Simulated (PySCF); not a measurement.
## Spin–spin coupling constants

Molfile (atoms numbered from 1):
```
C7H10B
     RDKit          3D

 18 18  0  0  0  0  0  0  0  0999 V2000
   -1.1149   -2.0837   -0.1730 C   0  0  0  0  0  0  0  0  0  0  0  0
   -0.0197   -0.9036   -0.0770 B   0  0  0  0  0  0  0  0  0  0  0  0
    1.4735   -1.1506   -0.0904 C   0  0  0  0  0  0  0  0  0  0  0  0
    2.3672   -0.0796   -0.0037 C   0  0  0  0  0  0  0  0  0  0  0  0
    1.9279    1.2461    0.0979 C   0  0  0  0  0  0  0  0  0  0  0  0
    0.5544    1.5389    0.1168 C   0  0  0  0  0  0  0  0  0  0  0  0
   -0.4390    0.5620    0.0367 C   0  0  0  0  0  0  0  0  0  0  0  0
   -1.8836    0.9925    0.0627 C   0  0  0  0  0  0  0  0  0  0  0  0
   -1.7999   -1.9446   -1.0326 H   0  0  0  0  0  0  0  0  0  0  0  0
   -0.6624   -3.0865   -0.2773 H   0  0  0  0  0  0  0  0  0  0  0  0
   -1.7683   -2.1144    0.7215 H   0  0  0  0  0  0  0  0  0  0  0  0
    1.9154   -2.1576   -0.1673 H   0  0  0  0  0  0  0  0  0  0  0  0
    3.4543   -0.2597   -0.0131 H   0  0  0  0  0  0  0  0  0  0  0  0
    2.6568    2.0621    0.1657 H   0  0  0  0  0  0  0  0  0  0  0  0
    0.2581    2.5991    0.2011 H   0  0  0  0  0  0  0  0  0  0  0  0
   -2.4154    0.7355   -0.8751 H   0  0  0  0  0  0  0  0  0  0  0  0
   -1.9991    2.0831    0.2114 H   0  0  0  0  0  0  0  0  0  0  0  0
   -2.4554    0.4903    0.8671 H   0  0  0  0  0  0  0  0  0  0  0  0
  1  2  1  0
  2  3  2  0
  3  4  1  0
  4  5  2  0
  5  6  1  0
  6  7  2  0
  7  8  1  0
  7  2  1  0
  1  9  1  0
  1 10  1  0
  1 11  1  0
  3 12  1  0
  4 13  1  0
  5 14  1  0
  6 15  1  0
  8 16  1  0
  8 17  1  0
  8 18  1  0
M  CHG  1   2  -1
M  END
```

Couplings: B3LYP/pcJ-1 (spin–dipole term only in couplings to heteroatoms) in PySCF 2.14, geometry PBE0-D3(BJ)/def2-SVP; gas phase, one conformer, non-relativistic. Couplings are averaged over pairs made equivalent by symmetry, fast rotation or ring inversion, so a value needn't be that of the named pair in this geometry, while other rotamers aren't included; one pair stands for each set, and the list holds a selection of those of at least 1.5 Hz over up to four bonds.

Isotopes: ¹³C, ¹H, ¹¹B.

```tsv
pair	bonds	J (Hz)
C1, B2	1	?
C1, H9	1	?
B2, C3	1	74.0
B2, C7	1	68.9
C3, C4	1	55.9
C3, H12	1	134.8
C4, C5	1	66.0
C4, H13	1	142.9
C5, C6	1	66.8
C5, H14	1	?
C6, C7	1	58.4
C6, H15	1	?
C7, C8	1	39.4
C8, H16	1	125.6
C1, C3	2	6.0
B2, C6	2	1.5
C3, C7	2	4.5
C6, C8	2	2.0
H9, H10	2	-13.9
H16, H17	2	-14.1
B2, H13	3	7.0
C3, H9	3	?
C3, H14	3	?
C4, C7	3	?
C7, H14	3	?
C8, H12	4	1.7
```

Q: Estimate the withheld couplings, with signs.

A: 
- ¹J(C1,B2) = 53.3 Hz (bond length 1.613 Å)
- ¹J(C1,H9) = 117.8 Hz (bond length 1.108 Å, sp3 carbon)
- ¹J(C5,H14) = 152.6 Hz (bond length 1.096 Å, sp2 carbon)
- ¹J(C6,H15) = 141.1 Hz (bond length 1.104 Å, sp2 carbon)
- ³J(C3,H9) = 4.2 Hz (mean over equivalent pairs that range from 3.3 to 5.4 Hz in this conformer)
- ³J(C3,H14) = 8.0 Hz (dihedral angle 180°)
- ³J(C4,C7) = 6.0 Hz
- ³J(C7,H14) = 7.9 Hz (dihedral angle 180°)

Cost: the B3LYP/pcJ-1 indirect spin-spin coupling run behind this (18 atoms in its input) needed 2 min on one thread (processor not recorded).
